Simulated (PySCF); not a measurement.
Isomers of C3H8O2SSi, mass 136.001 u with the commonest isotopes. Theory: wB97X-D/def2-SVPD in PySCF (dipole) on a GFN2-xTB geometry, gas phase. One conformer each, none proved a minimum here; rigid rotors.

**Question.** Order these by rotational constant A, smallest first.
A. `[CH3:1][S:2][Si@H:3]([OH:4])[CH2:5][CH:6]=[O:7]` with C1–S2–Si3–O4 -51°, S2–Si3–O4–H -142°, S2–Si3–C5–C6 170°, Si3–C5–C6–O7 -65°
B. `[OH:1][SiH:2]([OH:3])[S:4][CH:5]1[CH2:6][CH2:7]1` with H–O1–Si2–O3 -163°, O1–Si2–O3–H 33°, O1–Si2–S4–C5 -173°, Si2–S4–C5–C6 -93°
C. `[CH3:1][C@H:2]([SiH2:3][SH:4])[C:5](=[O:6])[OH:7]` with C1–C2–Si3–S4 177°, C2–Si3–S4–H 24°, C1–C2–C5–O6 -164°, C2–C5–O7–H 177°

**Answer.** C (2589 MHz), B (3944 MHz), A (4394 MHz).

**Question.** Order these by rotational constant B, largest first.
A. `[OH:1][SiH:2]([OH:3])[S:4][CH:5]1[CH2:6][CH2:7]1` with H–O1–Si2–O3 -163°, O1–Si2–O3–H 33°, O1–Si2–S4–C5 -173°, Si2–S4–C5–C6 -93°
B. `[CH3:1][C@H:2]([SiH2:3][SH:4])[C:5](=[O:6])[OH:7]` with C1–C2–Si3–S4 177°, C2–Si3–S4–H 24°, C1–C2–C5–O6 -164°, C2–C5–O7–H 177°
C. `[CH3:1][S:2][Si@H:3]([OH:4])[CH2:5][CH:6]=[O:7]` with C1–S2–Si3–O4 -51°, S2–Si3–O4–H -142°, S2–Si3–C5–C6 170°, Si3–C5–C6–O7 -65°

**Answer.** B (1283 MHz), A (1005 MHz), C (972.0 MHz).

**Question.** Order these by radius of gyration √(Σ m r²/M), smallest first.
A. `[OH:1][SiH:2]([OH:3])[S:4][CH:5]1[CH2:6][CH2:7]1` with H–O1–Si2–O3 -163°, O1–Si2–O3–H 33°, O1–Si2–S4–C5 -173°, Si2–S4–C5–C6 -93°
B. `[CH3:1][S:2][Si@H:3]([OH:4])[CH2:5][CH:6]=[O:7]` with C1–S2–Si3–O4 -51°, S2–Si3–O4–H -142°, S2–Si3–C5–C6 170°, Si3–C5–C6–O7 -65°
C. `[CH3:1][C@H:2]([SiH2:3][SH:4])[C:5](=[O:6])[OH:7]` with C1–C2–Si3–S4 177°, C2–Si3–S4–H 24°, C1–C2–C5–O6 -164°, C2–C5–O7–H 177°

**Answer.** C (2.025 Å), A (2.090 Å), B (2.128 Å).

| SMILES | point group | Ia (u·Å²) | Ib (u·Å²) | Ic (u·Å²) | κ | μa (D) | μb (D) | μc (D) |
| --- | --- | --- | --- | --- | --- | --- | --- | --- |
| CS[Si@H](O)CC=O | C1 | 115.03 | 519.93 | 596.99 | -0.93 | 0.14 | 1.37 | 1.13 |
| O[SiH](O)SC1CC1 | C1 | 128.15 | 502.75 | 557.21 | -0.94 | 0.30 | 0.13 | 0.01 |
| C[C@H]([SiH2]S)C(=O)O | C1 | 195.18 | 393.81 | 526.82 | -0.60 | 2.75 | 1.51 | 0.41 |

Time and hardware: 3 timed runs behind this (TDDFT wB97X-D/def2-SVPD; inputs of 15 atoms) took 45 to 91 s of wall time each, on one thread of Arm Neoverse N1 or Arm Neoverse V1 (where recorded). Some hosts were shared with other jobs, which can slow a run.
